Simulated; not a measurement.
Nudged elastic band run: C₂H₇NOSn

input.yaml

```yaml
crystal:
  periodic: [false, false, false]
  atoms:
    - { symbol: C, position_ang: [-1.060723, 1.64577, 1.383984] }
    - { symbol: "N", position_ang: [-1.325402, 0.495512, 0.931227] }
    - { symbol: Sn, position_ang: [0.266951, -0.708955, 0.360013] }
    - { symbol: C, position_ang: [-0.029938, -1.254773, -1.687506] }
    - { symbol: O, position_ang: [1.914973, 0.393569, 0.607404] }
    - { symbol: H, position_ang: [-1.88692, 2.317828, 1.694144] }
    - { symbol: H, position_ang: [-0.041082, 2.070035, 1.509951] }
    - { symbol: H, position_ang: [0.454792, -1.99203, 1.47138] }
    - { symbol: H, position_ang: [-1.010364, -1.741661, -1.787721] }
    - { symbol: H, position_ang: [-0.015088, -0.355462, -2.318987] }
    - { symbol: H, position_ang: [0.755517, -1.946999, -2.02024] }
    - { symbol: H, position_ang: [2.054385, 1.021865, -0.109548] }
basis:
  gaussian: { orbitals: def2-SVP }
hamiltonian:
  xc: pbe0
  dispersion: d4
neb:
  order_check: false
  images: 7
  f_tol: 0.05
  max_iterations: 50
  final_atoms:
    - { symbol: C, position_ang: [-1.56770674, 1.83928052, 0.56985627] }
    - { symbol: "N", position_ang: [-0.77085904, 1.05217833, 1.24289305] }
    - { symbol: Sn, position_ang: [0.39480956, -0.60818842, 0.58687825] }
    - { symbol: C, position_ang: [-0.13520684, -0.91007134, -1.46067022] }
    - { symbol: O, position_ang: [2.30329253, -0.09551848, 0.80107199] }
    - { symbol: H, position_ang: [-0.68537545, 1.27203568, 2.23770559] }
    - { symbol: H, position_ang: [-1.56931662, 1.49277125, -0.49767024] }
    - { symbol: H, position_ang: [0.238272, -1.91576506, 1.6792212] }
    - { symbol: H, position_ang: [-0.86047622, -1.73132469, -1.54468556] }
    - { symbol: H, position_ang: [-0.58095025, 0.00854992, -1.86875183] }
    - { symbol: H, position_ang: [0.77175936, -1.16260535, -2.0273101] }
    - { symbol: H, position_ang: [2.5388587, 0.70335664, 0.31556261] }
  initial_path:
    images:
      - { positions_ang: [[-1.060723, 1.64577, 1.383984], [-1.325402, 0.495512, 0.931227], [0.266951, -0.708955, 0.360013], [-0.029938, -1.254773, -1.687506], [1.914973, 0.393569, 0.607404], [-1.88692, 2.317828, 1.694144], [-0.041082, 2.070035, 1.509951], [0.454792, -1.99203, 1.47138], [-1.010364, -1.741661, -1.787721], [-0.015088, -0.355462, -2.318987], [0.755517, -1.946999, -2.02024], [2.054385, 1.021865, -0.109548]] }
      - { positions_ang: [[-1.06116101, 1.67668889, 1.2624658], [-1.2391216, 0.52948597, 1.03862615], [0.28481679, -0.70236231, 0.40618242], [-0.02916852, -1.19089761, -1.64267751], [1.98577242, 0.3105784, 0.62729169], [-1.88151151, 2.10122756, 1.74467932], [-0.15119896, 2.08869447, 1.14326306], [0.4240346, -2.04154821, 1.45788507], [-1.03799088, -1.65785123, -1.7279017], [-0.02387899, -0.2758816, -2.24559653], [0.72108611, -1.888763, -1.99640594], [2.08542256, 0.99532767, -0.03371084]] }
      - { positions_ang: [[-1.06159903, 1.70760777, 1.14094761], [-1.1528412, 0.56345994, 1.14602531], [0.30268258, -0.69576962, 0.45235184], [-0.02839905, -1.12702222, -1.59784901], [2.05657185, 0.2275878, 0.64717938], [-1.87610302, 1.88462712, 1.79521465], [-0.26131593, 2.10735394, 0.77657512], [0.3932772, -2.09106642, 1.44439015], [-1.06561776, -1.57404145, -1.6680824], [-0.03266998, -0.1963012, -2.17220606], [0.68665522, -1.83052701, -1.97257188], [2.11646011, 0.96879034, 0.04212632]] }
      - { positions_ang: [[-1.06203704, 1.73852666, 1.01942941], [-1.0665608, 0.59743391, 1.25342446], [0.32054837, -0.68917694, 0.49852125], [-0.02762957, -1.06314683, -1.55302052], [2.12737127, 0.1445972, 0.66706707], [-1.87069453, 1.66802668, 1.84574997], [-0.37143289, 2.12601341, 0.40988718], [0.3625198, -2.14058463, 1.43089522], [-1.09324464, -1.49023168, -1.60826311], [-0.04146097, -0.11672081, -2.09881559], [0.65222433, -1.77229101, -1.94873783], [2.14749767, 0.94225301, 0.11796347]] }
      - { positions_ang: [[-1.06247505, 1.76944555, 0.89791122], [-0.9802804, 0.63140788, 1.36082362], [0.33841416, -0.68258425, 0.54469067], [-0.0268601, -0.99927144, -1.50819203], [2.19817069, 0.0616066, 0.68695477], [-1.86528603, 1.45142625, 1.89628529], [-0.48154985, 2.14467289, 0.04319924], [0.3317624, -2.19010283, 1.41740029], [-1.12087152, -1.40642191, -1.54844381], [-0.05025196, -0.03714041, -2.02542512], [0.61779344, -1.71405501, -1.92490377], [2.17853522, 0.91571568, 0.19380063]] }
      - { positions_ang: [[-1.18878298, 1.78690429, 0.81589748], [-0.92792506, 0.7366005, 1.33134098], [0.35251301, -0.66398529, 0.55523757], [-0.05394678, -0.97697141, -1.49631157], [2.22445115, 0.02232533, 0.71548407], [-1.57030839, 1.4065786, 1.98164036], [-0.75349154, 1.98169748, -0.09201813], [0.3083898, -2.12151839, 1.48285552], [-1.05577269, -1.4876476, -1.54750425], [-0.18292653, -0.02571783, -1.9862568], [0.65628492, -1.5761926, -1.95050535], [2.26861609, 0.86262592, 0.22424113]] }
      - { positions_ang: [[-1.3150909, 1.80436303, 0.73388374], [-0.87556972, 0.84179311, 1.30185833], [0.36661186, -0.64538633, 0.56578446], [-0.08103347, -0.95467139, -1.48443112], [2.25073161, -0.01695594, 0.74401338], [-1.27533074, 1.36173096, 2.06699544], [-1.02543324, 1.81872207, -0.2272355], [0.2850172, -2.05293395, 1.54831074], [-0.99067387, -1.5688733, -1.54656469], [-0.3156011, -0.01429524, -1.94708848], [0.6947764, -1.43833018, -1.97610694], [2.35869696, 0.80953616, 0.25468162]] }
      - { positions_ang: [[-1.44139882, 1.82182178, 0.65187001], [-0.82321438, 0.94698572, 1.27237569], [0.38071071, -0.62678738, 0.57633136], [-0.10812015, -0.93237136, -1.47255067], [2.27701207, -0.05623721, 0.77254269], [-0.9803531, 1.31688332, 2.15235051], [-1.29737493, 1.65574666, -0.36245287], [0.2616446, -1.98434951, 1.61376597], [-0.92557504, -1.65009899, -1.54562513], [-0.44827568, -0.00287266, -1.90792015], [0.73326788, -1.30046777, -2.00170852], [2.44877783, 0.7564464, 0.28512211]] }
      - { positions_ang: [[-1.56770674, 1.83928052, 0.56985627], [-0.77085904, 1.05217833, 1.24289305], [0.39480956, -0.60818842, 0.58687825], [-0.13520684, -0.91007134, -1.46067022], [2.30329253, -0.09551848, 0.80107199], [-0.68537545, 1.27203568, 2.23770559], [-1.56931662, 1.49277125, -0.49767024], [0.238272, -1.91576506, 1.6792212], [-0.86047622, -1.73132469, -1.54468556], [-0.58095025, 0.00854992, -1.86875183], [0.77175936, -1.16260535, -2.0273101], [2.5388587, 0.70335664, 0.31556261]] }
```

Launched with:

```bash
$ dft run input.yaml --threads 2 --pin off --max-ram 3072MiB --backend cpu --events-out ev --progress --plain --runs-dir out
```

Output, in part (warnings, iteration lines, the closing report on the highest movable image, with atoms numbered from 0):

```
NEB end point (image 0): max|allowed force component| = 1.887e-2 eV/Å (the criterion of neb.relax_end_points is 1.000e-2)
NEB end point (image 8): max|allowed force component| = 1.277e-2 eV/Å (the criterion of neb.relax_end_points is 1.000e-2)
NEB iter   1: max|band force component| = 1.494e1 eV/Å  barrier→ = 4.3479 eV  barrier← = 2.8826 eV  Δτ_max = 0.1989 Å  (249 SCF iters)
NEB iter   2: max|band force component| = 2.927e0 eV/Å  barrier→ = 3.3895 eV  barrier← = 1.9242 eV  Δτ_max = 0.2000 Å  (225 SCF iters)
NEB iter   3: max|band force component| = 3.708e0 eV/Å  barrier→ = 3.2164 eV  barrier← = 1.7511 eV  Δτ_max = 0.1002 Å  (224 SCF iters)
NEB iter   4: max|band force component| = 3.186e0 eV/Å  barrier→ = 2.9675 eV  barrier← = 1.5022 eV  Δτ_max = 0.1006 Å  (224 SCF iters)
NEB iter   5: max|band force component| = 2.018e0 eV/Å  barrier→ = 2.7232 eV  barrier← = 1.2579 eV  Δτ_max = 0.1004 Å  (223 SCF iters)
NEB iter   6: max|band force component| = 1.536e0 eV/Å  barrier→ = 2.3766 eV  barrier← = 0.9112 eV  Δτ_max = 0.0994 Å  (227 SCF iters)
NEB iter   7: max|band force component| = 2.530e0 eV/Å  barrier→ = 2.3686 eV  barrier← = 0.9033 eV  Δτ_max = 0.0501 Å  (222 SCF iters)
NEB iter   8: max|band force component| = 6.281e-1 eV/Å  barrier→ = 2.3105 eV  barrier← = 0.8452 eV  Δτ_max = 0.0623 Å  (213 SCF iters)
NEB iter   9: max|band force component| = 2.294e0 eV/Å  barrier→ = 2.2737 eV  barrier← = 0.8083 eV  CI = image 5  Δτ_max = 0.1008 Å  (219 SCF iters)
NEB iter  10: max|band force component| = 2.271e0 eV/Å  barrier→ = 2.3479 eV  barrier← = 0.8826 eV  CI = image 5  Δτ_max = 0.0999 Å  (227 SCF iters)
NEB iter  11: max|band force component| = 2.081e0 eV/Å  barrier→ = 2.4309 eV  barrier← = 0.9656 eV  CI = image 5  Δτ_max = 0.1019 Å  (223 SCF iters)
NEB iter  12: max|band force component| = 5.002e0 eV/Å  barrier→ = 2.6180 eV  barrier← = 1.1526 eV  CI = image 5  Δτ_max = 0.0507 Å  (222 SCF iters)
NEB iter  13: max|band force component| = 2.320e0 eV/Å  barrier→ = 2.6933 eV  barrier← = 1.2279 eV  CI = image 5  Δτ_max = 0.0992 Å  (224 SCF iters)
NEB iter  14: max|band force component| = 2.123e0 eV/Å  barrier→ = 3.1755 eV  barrier← = 1.7102 eV  CI = image 5  Δτ_max = 0.0992 Å  (224 SCF iters)
NEB iter  15: max|band force component| = 1.837e0 eV/Å  barrier→ = 3.2451 eV  barrier← = 1.7798 eV  CI = image 5  Δτ_max = 0.2000 Å  (229 SCF iters)
NEB iter  16: max|band force component| = 8.480e-1 eV/Å  barrier→ = 3.3751 eV  barrier← = 1.9098 eV  CI = image 5  Δτ_max = 0.1882 Å  (223 SCF iters)
NEB iter  17: max|band force component| = 1.357e0 eV/Å  barrier→ = 3.3762 eV  barrier← = 1.9109 eV  CI = image 5  Δτ_max = 0.0870 Å  (223 SCF iters)
NEB iter  18: max|band force component| = 5.625e-1 eV/Å  barrier→ = 3.3666 eV  barrier← = 1.9013 eV  CI = image 5  Δτ_max = 0.0941 Å  (221 SCF iters)
NEB iter  19: max|band force component| = 3.019e0 eV/Å  barrier→ = 3.3613 eV  barrier← = 1.8959 eV  CI = image 5  Δτ_max = 0.0474 Å  (223 SCF iters)
NEB iter  20: max|band force component| = 9.225e-1 eV/Å  barrier→ = 3.3584 eV  barrier← = 1.8930 eV  CI = image 5  Δτ_max = 0.0946 Å  (226 SCF iters)
NEB iter  21: max|band force component| = 5.127e-1 eV/Å  barrier→ = 3.3540 eV  barrier← = 1.8887 eV  CI = image 5  Δτ_max = 0.0942 Å  (225 SCF iters)
NEB iter  22: max|band force component| = 3.960e-1 eV/Å  barrier→ = 3.3512 eV  barrier← = 1.8859 eV  CI = image 5  Δτ_max = 0.0944 Å  (225 SCF iters)
NEB iter  23: max|band force component| = 1.504e-1 eV/Å  barrier→ = 3.3490 eV  barrier← = 1.8837 eV  CI = image 5  Δτ_max = 0.1354 Å  (224 SCF iters)
NEB iter  24: max|band force component| = 1.943e-1 eV/Å  barrier→ = 3.3474 eV  barrier← = 1.8820 eV  CI = image 5  Δτ_max = 0.0683 Å  (222 SCF iters)
NEB iter  25: max|band force component| = 5.977e-1 eV/Å  barrier→ = 3.3465 eV  barrier← = 1.8812 eV  CI = image 5  Δτ_max = 0.0342 Å  (226 SCF iters)
NEB iter  26: max|band force component| = 5.759e-1 eV/Å  barrier→ = 3.3461 eV  barrier← = 1.8807 eV  CI = image 5  Δτ_max = 0.0343 Å  (225 SCF iters)
NEB iter  27: max|band force component| = 8.839e-1 eV/Å  barrier→ = 3.3457 eV  barrier← = 1.8804 eV  CI = image 5  Δτ_max = 0.0171 Å  (231 SCF iters)
NEB iter  28: max|band force component| = 2.137e-1 eV/Å  barrier→ = 3.3456 eV  barrier← = 1.8803 eV  CI = image 5  Δτ_max = 0.0343 Å  (224 SCF iters)
NEB iter  29: max|band force component| = 1.649e-1 eV/Å  barrier→ = 3.3455 eV  barrier← = 1.8801 eV  CI = image 5  Δτ_max = 0.0342 Å  (231 SCF iters)
NEB iter  30: max|band force component| = 6.480e-2 eV/Å  barrier→ = 3.3454 eV  barrier← = 1.8801 eV  CI = image 5  Δτ_max = 0.0683 Å  (225 SCF iters)
NEB iter  31: max|band force component| = 7.437e-2 eV/Å  barrier→ = 3.3453 eV  barrier← = 1.8800 eV  CI = image 5  Δτ_max = 0.0342 Å  (217 SCF iters)
NEB iter  32: max|band force component| = 3.825e-2 eV/Å  barrier→ = 3.3453 eV  barrier← = 1.8800 eV  CI = image 5  Δτ_max = 0.0000 Å  (399 SCF iters)
Total energy: -11541.80876390 eV, -424.1536487543 hartree
Atom 0 at    -1.409051     1.777359     0.688166 Å, force     0.001383    -0.003548    -0.000186 eV/Å
Atom 1 at    -0.636217     0.946522     1.342683 Å, force    -0.001912     0.002722     0.000356 eV/Å
Atom 2 at     0.419141    -0.748963     0.585859 Å, force     0.001002    -0.001047    -0.001169 eV/Å
Atom 3 at    -0.103824    -0.866478    -1.494459 Å, force    -0.000010     0.000292     0.000391 eV/Å
Atom 4 at     2.360631    -0.390073     0.818758 Å, force     0.000185    -0.000062     0.000888 eV/Å
Atom 5 at    -1.149135     1.844149     1.942569 Å, force     0.000708     0.000368     0.000227 eV/Å
Atom 6 at    -1.606229     1.655958    -0.412855 Å, force    -0.000312     0.001191     0.000085 eV/Å
Atom 7 at     0.164693    -2.131492     1.558660 Å, force    -0.000402     0.000127     0.000158 eV/Å
Atom 8 at    -0.687240    -1.776349    -1.689791 Å, force     0.000301    -0.000423    -0.000631 eV/Å
Atom 9 at    -0.702190     0.012953    -1.777407 Å, force    -0.000775    -0.000168    -0.000547 eV/Å
Atom 10 at     0.818497    -0.884348    -2.090926 Å, force    -0.000328     0.000481     0.000840 eV/Å
Atom 11 at     2.608025     0.505461     0.562845 Å, force     0.000159     0.000066    -0.000412 eV/Å
Dipole moment:    -0.100376    -0.135389    -0.367664 e Å
```

The forces met the threshold. The profile has 2 maxima (images 2, 5) with wells between them (image 3): this band takes more than one step, which may be the mechanism or a detour left from its start path. Neighbouring images differ by up to 3.3 eV, so the band resolves the path poorly. A vibrational analysis at the climbing image gives one clearly imaginary mode, 1966i cm⁻¹: a first-order saddle point. The orbitals stay closed-shell, which can raise the energy where a bond breaks towards radicals; this wasn't checked here.

Final band (atoms are numbered from 1 in the order of the input):

| image | path coordinate (Å) | energy (kcal/mol) | C1–H6 (Å) | N2–H6 (Å) |
| --- | --- | --- | --- | --- |
| 0 | 0.00 | 0.0 | 1.11 | 2.05 |
| 1 | 1.16 | 1.5 | 1.11 | 2.06 |
| 2 | 2.33 | 2.5 | 1.11 | 2.05 |
| 3 | 3.49 | 1.1 | 1.11 | 2.06 |
| 4 | 4.66 | 1.6 | 1.11 | 2.04 |
| 5 | 5.83 | 77.1 | 1.28 | 1.20 |
| 6 | 6.28 | 48.6 | 1.68 | 1.02 |
| 7 | 6.73 | 34.0 | 1.95 | 1.02 |
| 8 | 7.19 | 33.8 | 1.97 | 1.02 |

The run took 11 min on 2 threads of AMD EPYC 7R13 Processor (Zen 3) (shared host), peak memory 0.32 GiB.
